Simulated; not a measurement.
The molybdenum ion Mo+, 41 electrons, occupied as [Kr] 4d(up 2.5, down 2.5) (fractional occupations, a model configuration). Calculated with a radial shooting solver on a logarithmic mesh with Libxc functionals: scalar-relativistic Kohn-Sham, PBE, spin-polarised, spherical densities, point nucleus.

Normalised radial functions P(r) = r R(r), r in bohr:

```
   r/bohr * 3d, o 4s, + 4d (the largest magnitude, 1.55, reaches the edge; | marks zero, & curves that meet)
  0.00273                             &o
 0.003583                             & o
 0.004741                             & o
 0.006223                             &  o
 0.008168                             &  o
  0.01081                             &   o
  0.01419                             &   o
  0.01862                             &   o
  0.02444                             &   o
  0.03234                             +*o
  0.04245                             &*
  0.05572                           o |+*
  0.07372                        o    |+   *
  0.09676                      o      | +     *
    0.127                       o     |  +        *
    0.168                            o|    +            *
   0.2206                             |    o+                 *
   0.2895                             |     +   o                *
   0.3831                             |   +    o                *
   0.5028                             |&                    *
     0.66                  o      +   |             *
   0.8733           o        +        |      *
    1.146           o    +            |  *
    1.505                +o           |*
    1.991                  +     o    *
    2.613                     +     o *
     3.43                        +    &
    4.538                           + &
    5.957                            +&
```

3d: eigenvalue -227.66 eV, 0 radial nodes, <r> = 0.415 bohr, 90 % of the charge inside 0.664 bohr. 4s: eigenvalue -71.114 eV, 3 radial nodes at r = 0.0445, 0.180, 0.513 bohr, <r> = 1.11 bohr, 90 % of the charge inside 1.62 bohr. 4d: eigenvalue -10.414 eV, 1 radial node at r = 0.527 bohr, <r> = 1.89 bohr, 90 % of the charge inside 3.08 bohr.

Run time: the calculation behind this needed 0.15 s on one thread (processor not recorded).
